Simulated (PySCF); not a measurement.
Compound: C2H5BrSi2.
Cartesian coordinates in Å at the PBE0-D3(BJ)/def2-SVP level; atoms count from 1:
```
atom  x, y, z in Å
Si1    2.446    0.338    0.200
C2     0.631    0.091    0.031
C3    -0.573   -0.088   -0.102
Si4   -2.362   -0.371   -0.339
Br5   -3.450   -0.008    1.565
H6     2.722    1.764    0.535
H7     2.962   -0.551    1.280
H8     3.099   -0.011   -1.094
H9    -2.595   -1.783   -0.740
H10   -2.888    0.572   -1.361
```

All values: wB97X-D/def2-SVPD (PySCF, non-relativistic), on one gas-phase PBE0-D3(BJ)/def2-SVP geometry that isn't relaxed in the solvent. The solvent is an IEF-PCM continuum (van der Waals radii × 1.2). The model holds no explicit solvent molecules, cavitation or dispersion. Spin–orbit coupling is left out although an atom past zinc is present.

Gas phase at wB97X-D/def2-SVPD: HOMO -10.21 eV, LUMO 0.33 eV, dipole 1.58 D.

What does the continuum do to the energy, the frontier levels and the dipole at wB97X-D/def2-SVPD in acetonitrile and water?

```csv
solvent,ε,E(solvent) − E(gas) (kcal/mol),polarisation term (kcal/mol),distortion of the solute (kcal/mol),HOMO (eV),LUMO (eV),dipole (D)
acetonitrile,35.69,-1.69,-1.95,0.26,-10.21,0.36,2.03
water,78.36,-1.74,-2.01,0.27,-10.21,0.36,2.04
```

The first energy column is the sum of the next two and covers electrostatics alone. From acetonitrile to water the lowering changes by a factor 1.03, Onsager's factor (ε − 1)/(2ε + 1) by 1.02 and ε itself by 2.2.

Which radius a makes the point-dipole formula ΔE = −[(ε − 1)/(2ε + 1)]·μ²/a³ give the value in water, with the gas-phase dipole?

μ = 0.622 au and |ΔE| = 0.00277 Eh give a = 2.16 Å; the farthest nucleus lies 3.79 Å from the centroid of the nuclei, so such a sphere wouldn't even hold the nuclei. The formula assumes a rigid point dipole at the centre of a sphere.

Give the dipole vector in the frame of the coordinates (D, pointing from negative to positive charge), gas and water.

Gas (1.18, -0.13, -1.04), solvent (1.42, -0.21, -1.45). Its length changes by +29 % and its direction by 5°.

How does the static polarisability (wB97X-D/def2-SVPD, frozen core, with the continuum's full static response) change?

```csv
medium,isotropic (au),principal values (au),⟨r²⟩ of the electrons (bohr²)
gas,101.3,"77.1, 88.4, 138.3",2010.0
acetonitrile,134.6,"108.2, 121.8, 173.8",2008.6
water,135.7,"109.4, 122.9, 174.6",2008.5
```

The isotropic value in water is 1.34 times the gas-phase one; no cavity-field correction is applied. ⟨r²⟩ is taken about the centre of nuclear charge.

wB97X-D is run here without its empirical dispersion term; that term would change no orbital, density or response property at a fixed geometry.

Time and hardware: 3 timed runs behind this (TDDFT wB97X-D/def2-SVPD; inputs of 10 atoms) took 19 to 28 s of wall time each, on one thread of Arm Neoverse V2. The hosts were shared with other jobs, which can slow a run.
